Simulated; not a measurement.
`CO[Si]([SiH3])(Cl)Cl` + `CF` → `FC[SiH3]` + `CO[SiH](Cl)Cl`  (formal exchange of groups at the Si–Si bond)

Isolated molecules relaxed with PBE0-D4/def2-TZVP; ΔE leaves out vibrations. CCSD(T)/CBS is the MP2 limit (def2-TZVPP, def2-QZVPP) plus CCSD(T) − MP2 in def2-TZVPP, frozen cores. This one scheme is used for every species. Functionals use def2-TZVPP. B3LYP here is the variant with VWN-RPA as its local correlation; programs differ in this. HSE06 is defined as in plane-wave codes. Each species was taken in one conformer, which may not be the lowest.

`CO[Si]([SiH3])(Cl)Cl`:

```xyz
12

C    -1.823   -0.477   -1.333
O    -0.630    0.093   -0.826
Si    0.118   -0.298    0.557
Si    2.027    1.013    0.793
Cl    0.599   -2.299    0.545
Cl   -1.163   -0.022    2.143
H    -2.047    0.012   -2.280
H    -1.699   -1.550   -1.503
H    -2.654   -0.317   -0.641
H     2.695    0.636    2.064
H     2.939    0.763   -0.352
H     1.637    2.445    0.831
```

`CF`:

Z-matrix (Å, degrees):
```
C
F 1 1.376
H 1 1.092 2 109.1
H 1 1.092 2 109.1 3 -120.0
H 1 1.092 2 109.1 3 120.0
```

`FC[SiH3]`:

Z-matrix (Å, degrees):
```
C
Si 1 1.895
F 1 1.391 2 110.4
H 1 1.095 2 111.2 3 120.0
H 1 1.095 2 111.2 3 -120.0
H 2 1.484 1 110.0 3 60.5
H 2 1.484 1 110.0 3 -60.5
H 2 1.488 1 107.8 3 180.0
```

`CO[SiH](Cl)Cl`:

```xyz
9

C    -0.237    0.313    1.347
O     0.499    0.618    0.178
Si    0.381   -0.116   -1.254
Cl    0.812   -2.107   -1.086
Cl   -1.517    0.038   -1.995
H    -0.061   -0.720    1.660
H     0.100    0.985    2.136
H    -1.307    0.462    1.183
H     1.329    0.526   -2.170
```

| level | ΔE (kJ/mol) | difference from CCSD(T)/CBS |
| --- | --- | --- |
| LDA (SPW92) | 26.8 | 3.7 |
| PBE-D4 | 33.0 | 9.9 |
| BLYP-D4 | 27.4 | 4.3 |
| r2SCAN-D4 | 24.9 | 1.8 |
| B97M-V | 27.2 | 4.1 |
| B3LYP-D4 | 26.3 | 3.2 |
| r2SCANh-D4 | 24.9 | 1.8 |
| r2SCAN0-D4 | 24.9 | 1.8 |
| HSE06-D4 | 31.5 | 8.4 |
| BHLYP-D4 | 24.9 | 1.8 |
| CAM-B3LYP-D4 | 20.5 | -2.6 |
| ωB97X-V | 22.1 | -1.0 |
| ωB97M-V | 17.0 | -6.1 |
| B2PLYP | 19.0 | -4.1 |
| PBE-QIDH | 24.5 | 1.4 |
| PBE | 28.1 | 5.0 |
| revPBE | 27.9 | 4.8 |
| BLYP | 18.8 | -4.3 |
| r2SCAN | 23.3 | 0.2 |
| PBE0 | 26.7 | 3.6 |
| B3LYP | 18.5 | -4.6 |
| r2SCAN0 | 22.9 | -0.2 |
| HSE06 | 26.8 | 3.7 |
| BHLYP | 16.2 | -6.9 |
| CAM-B3LYP | 15.2 | -7.9 |
| LC-ωPBE | 21.3 | -1.8 |
| HF/def2-SVP | 15.7 | -7.4 |
| MP2/def2-SVP | 20.6 | -2.5 |
| CCSD/def2-SVP | 21.2 | -1.9 |
| CCSD(T)/def2-SVP | 22.5 | -0.6 |
| HF/def2-TZVPP | 13.0 | -10.1 |
| MP2/def2-TZVPP | 20.8 | -2.3 |
| SCS-MP2/def2-TZVPP | 18.1 | -5.0 |
| CCSD/def2-TZVPP | 20.5 | -2.6 |
| CCSD(T)/def2-TZVPP | 22.4 | -0.7 |
| HF/def2-QZVPP | 12.1 | -11.0 |
| MP2/def2-QZVPP | 20.9 | -2.2 |
| HF/CBS(def2) | 12.0 | -11.1 |
| MP2/CBS(def2) | 21.5 | -1.6 |
| CCSD/CBS(def2) | 21.1 | -2.0 |
| CCSD(T)/CBS | 23.1 | 0 |

Largest T1 diagnostic among the species: 0.011.

In def2-TZVPP, CCSD(T) changes the Hartree–Fock value by +9.5 kJ/mol (the triples alone add +1.9 kJ/mol) and MP2 changes it by +7.8 kJ/mol. The D4 term adds +7.9 kJ/mol with B3LYP and +4.7 kJ/mol with PBE0; it sums over pairs of atoms, weighted by their polarisabilities, and B3LYP, whose exchange is more repulsive, gets the larger term.

CCSD(T)/CBS has its own doubt, a few kJ/mol and more with outer-core shells, so smaller differences from it don't rank the levels.

Wall times of runs on species here (5 to 12 atoms): HSE06-D4/def2-TZVPP single point, 0.65 s on 2 threads; PBE0-D4/def2-TZVPP single point (4 runs), 0.55 to 19 s each on 2 to 4 threads; r2SCAN-D4/def2-TZVPP single point (4 runs), 1.4 to 21 s each on 2 to 4 threads; wB97X-V/def2-TZVPP single point (4 runs), 1.8 to 40 s each on 2 to 4 threads; MP2/def2-QZVPP single point (3 runs), 10 to 18 s each on 2 to 4 threads, plus one NVIDIA H100 GPU for one of the runs; PBE0-D4/def2-TZVP vibrational analysis (3 runs), 7.5 s to 2.3 min each on 2 to 4 threads. They ran on Arm Neoverse V1 or Arm Neoverse V2 (where recorded). Some hosts and some GPUs were shared, and the program was a development build.
